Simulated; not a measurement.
Coupled-cluster run, CH$_{4}$BFOSi (`F[SiH]1BCO1`).

```yaml
crystal:
  periodic: [false, false, false]
  atoms:
    - {symbol: F, position_ang: [-1.061042, 2.261272, 0.027923]}
    - {symbol: Si, position_ang: [-0.041852, 1.155991, -0.513759]}
    - {symbol: B, position_ang: [0.759052, -0.111714, 0.830581]}
    - {symbol: C, position_ang: [-0.215099, -1.106171, 0.101525]}
    - {symbol: O, position_ang: [-0.808404, -0.259725, -0.927432]}
    - {symbol: H, position_ang: [0.649728, 1.796688, -1.659893]}
    - {symbol: H, position_ang: [1.515833, -0.299030, 1.727960]}
    - {symbol: H, position_ang: [0.289100, -1.967076, -0.358547]}
    - {symbol: H, position_ang: [-0.998715, -1.516634, 0.754542]}
basis:
  gaussian: {orbitals: def2-TZVPP}
correlation: {method: ccsd_t}
output: {orbitals: {seedname: orbitals}}
```

```sh
$ dft run in.yaml --threads 2 --pin off --events-out ev --progress --plain --max-ram 4352MiB
```

Output of the program, abridged:

```
Functional definition: HF
1340 factors; integrals over basis functions are off by at most 1.0e-3 eV
mean field evaluation 1: about -14370.8549 eV, gradient 4.2e1 eV
mean field evaluation 2: about -14371.1485 eV, gradient 4.3e1 eV
mean field evaluation 4: about -14375.0362 eV, gradient 4.1e0 eV
mean field evaluation 8: about -14375.1143 eV, gradient 3.9e-1 eV
mean field evaluation 16: about -14375.1150 eV, gradient 1.5e-6 eV
mean field -14375.11502282 eV, -528.2757332859 hartree, gradient 1.5e-6 eV, S^2 0.000000; 0 other end points of the search recorded, 0 dependent functions left out
9 core orbitals not correlated: weight in the atoms' cores, before any rotation towards them, 1.000 or more for the frozen orbitals, at most 0.000 for the correlated occupied ones
reference -14375.11502282 eV, -528.2757332859 hartree; 14, 14 occupied and 199, 199 virtual orbitals, 1340 factors
second order -23.24588684 eV of doubles, -0.00000000 eV of singles
cycle   1  -23.42368125 eV  change   -1.8e-1 eV  update   1.1e-1
cycle   2  -23.98544810 eV  change   -5.6e-1 eV  update   3.2e-2
cycle   3  -24.12239360 eV  change   -1.4e-1 eV  update   1.7e-2
cycle   4  -24.10730766 eV  change    1.5e-2 eV  update   4.0e-3
cycle   5  -24.10510597 eV  change    2.2e-3 eV  update   2.1e-3
cycle   6  -24.10648394 eV  change   -1.4e-3 eV  update   7.5e-4
cycle   7  -24.10620943 eV  change    2.7e-4 eV  update   4.1e-4
cycle   8  -24.10603605 eV  change    1.7e-4 eV  update   1.8e-4
cycle   9  -24.10613990 eV  change   -1.0e-4 eV  update   8.6e-5
cycle  10  -24.10617131 eV  change   -3.1e-5 eV  update   3.5e-5
cycle  11  -24.10614975 eV  change    2.2e-5 eV  update   1.3e-5
perturbative correction -0.87936999 eV, -0.0323162510 hartree
Total energy: -14400.10054256 eV, -529.1939342005 hartree
```

Run time 43 s (2 threads of an Intel Xeon 6975P-C on a shared host); peak host memory 3.9 GiB.

The correlation energy is -24.986 eV, 3.5 % of it from (T); the T1 diagnostic reads 0.0129.
